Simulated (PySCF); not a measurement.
Some computed properties have been withheld. Give your best values.

Compound: InEt2(CH2SiH3), C₅H₁₅InSi.
SMILES: `C[CH2][In]([CH2]C)[CH2][SiH3]`

| property | level | value |
| --- | --- | --- |
| point group | PBE0-D3(BJ)/def2-SVP | C1 |
| rotational constants A, B, C | PBE0-D3(BJ)/def2-SVP | 1.356, 0.964, 0.613 GHz |
| dipole moment | CAM-B3LYP/def2-SVPD | 1.56 D |
| HOMO energy | CAM-B3LYP/def2-SVPD | -7.95 eV |
| LUMO energy | CAM-B3LYP/def2-SVPD | ? |
| lowest singlet excitation | TDDFT CAM-B3LYP/def2-SVPD | 4.34 eV (285 nm, f = 0.001) |
| strongest line among the 10 lowest singlet transitions | TDDFT CAM-B3LYP/def2-SVPD | ? |
| lowest triplet excitation (Tamm–Dancoff) | TDA CAM-B3LYP/def2-SVPD | ? |
| static isotropic polarisability | CAM-B3LYP/def2-SVPD | 128.3 au |
| 13C chemical shifts (computed TMS as zero) by class | GIAO KT2/pcSseg-1 (def2-TZVP on In) | ? |
| 1H chemical shifts (computed TMS as zero) by class | GIAO KT2/pcSseg-1 (def2-TZVP on In) | 4.30 (3 H), 1.45 (6 H), 1.11 (4 H), 0.15 (2 H) ppm |
| isotropic shieldings of nuclei other than C and H, by class | GIAO KT2/pcSseg-1 (def2-TZVP on In) | 433 (1 Si) ppm |

The electronic properties come from PySCF, for the isolated species, density fitting. Geometry: PBE0-D3(BJ)/def2-SVP, one conformer, isolated molecule. Atoms past krypton carry effective core potentials; spin–orbit coupling is left out. Atoms bound to In lack the heavy atom's spin–orbit term in their shielding, so their NMR values are less reliable. NMR classes are plain means over equivalent atoms (diastereotopic ones count apart unless rotation or inversion swaps them), as if these changed places fast; in this geometry the members of some classes differ.

Question: What is the lowest triplet excitation (Tamm–Dancoff)?

Answer: 4.11 eV.

Question: Give the strongest line among the 10 lowest singlet transitions.

Answer: S10 at 7.32 eV (169 nm, f = 0.145).

Question: The LUMO energy?

Answer: -0.29 eV.

Question: The 13C chemical shifts (computed TMS as zero) by class?

Answer: 19.2 (2 C), 14.3 (2 C), -6.4 (1 C) ppm.

No computed singlet falls in the visible range (750 to 380 nm, 1.65 to 3.26 eV); S1 lies 1.08 eV above its blue end. In wavenumbers S1 is 35000 cm⁻¹ (1 eV = 8065.54 cm⁻¹). The dipole equals about 5.2 × 10⁻³⁰ C·m (1 D = 3.33564 × 10⁻³⁰ C·m).

Wall-clock times with 22 atoms in the input: KT2/pcSseg-1 In:def2-TZVP NMR shielding, 3.6 min; TDDFT CAM-B3LYP/def2-SVPD, 4.7 min; PBE0-D3(BJ)/def2-SVP geometry optimisation, 27 min. They ran on one thread of AMD EPYC. This isn't a like-for-like benchmark. The hosts were shared with other jobs, which can slow a run.
